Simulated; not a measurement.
Question: These are the eigenvalues of the occupied orbitals of an atom or ion with whole-number occupations (hartree). Method: non-relativistic Kohn-Sham, LB94 model potential, spin-polarised, spherical densities, point nucleus; computed with a radial shooting solver on a logarithmic mesh with Libxc functionals.

orbital  eigenvalue
1s down   -4776.991
1s up     -4776.991
2s down   -854.2327
2s up     -854.2308
2p down   -830.3917
2p up     -830.3903
3s up     -228.1966
3s down   -228.1750
3p up     -216.1171
3p down   -216.0990
3d up     -193.4488
3d down   -193.4389
4s up     -65.26942
4s down   -65.26390
4p up     -59.42121
4p down   -59.41407
4d up     -48.43393
4d down   -48.42213
4f up     -33.02725
4f down   -33.00597
5s up     -18.42268
5s down   -18.36607
5p up     -15.96986
5p down   -15.90973
5d up     -11.55824
5d down   -11.49114
6s up      -6.14743
5f up      -6.08261
6s down    -6.07417
5f down    -6.00576
6p up      -5.31412
6p down    -5.24890

Which element is it, and in what charge state? The configuration may be excited. Open shells, if any, are filled with parallel spins first.

Answer: Z = 104, rutherfordium, charge +8: Rf8+ in [Rn] 5f10. The list shows which subshells hold electrons but not how many an open one holds; the 1s level, -4777 hartree, gives Z - s = 97.7 by -(Z - s)^2/2, which with screening narrows Z to a few neighbours, and the depths of the outer levels then fix element, charge and occupations together.

Cost: the run behind this took 0.34 s of wall time on one thread (processor not recorded).
